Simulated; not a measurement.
Task: Th I, configuration [Hg] 6p4 6d2 7s2 7d2 (not the ground configuration). Method: scalar-relativistic Kohn-Sham, SOGGA, spin-polarised, spherical densities, point nucleus; open shells are filled with parallel spins first (spin-orbit coupling, left out, can overturn this in heavy ions); computed with a radial shooting solver on a logarithmic mesh with Libxc functionals. Some entries of the table are withheld. Estimate them.

orbital  occ.  eigenvalue (eV)  <r^2> (bohr^2)
1s up       1        -110042.2       0.0002780
1s down     1        -110042.1       0.0002780
2s up       1        -20417.12        0.004168
2s down     1        -20417.03        0.004168
2p up       3        -17081.58        0.003690
2p down     3        -17081.47        0.003690
3s up       1        -5127.515         0.02671
3s down     1        -5127.437         0.02671
3p up       3        -4196.749         0.02844
3p down     3        -4196.664         0.02844
3d up       5        -3363.899         0.02364
3d down     5        -3363.804         0.02364
4s up       1        -1299.386          0.1241
4s down     1        -1299.254          0.1241
4p up       3        -995.1972          0.1443
4p down     3        -995.0619          0.1443
4d up       5        -680.4864          0.1582
4d down     5        -680.3341          0.1582
4f up       7        -343.4616          0.1610
4f down     7        -343.3001          0.1609
5s up       1        -297.1809          0.5426
5s down     1        -296.8068          0.5425
5p up       3        -204.3941          0.6903
5p down     3        -204.0232          0.6894
5d up       5        -104.6604          0.9761
5d down     5        -104.1383          0.9679
6s up       1         -58.9531           2.546
6s down     1         -56.7868           2.505
6p up       3              (1)           3.649
6p down     1              (2)           3.647
6d up       2         -12.0891           7.153
7s up       1         -10.6179           12.68
6d down     0          -9.7490           7.843
7s down     1          -9.3634           13.50
7d up       2          -1.3410           65.57

Result: 
(1) 6p up eigenvalue (eV): -35.4455
(2) 6p down eigenvalue (eV): -32.7638

The run behind this took 0.53 s of wall time on one thread of Arm Neoverse N1. The host was shared with other jobs.
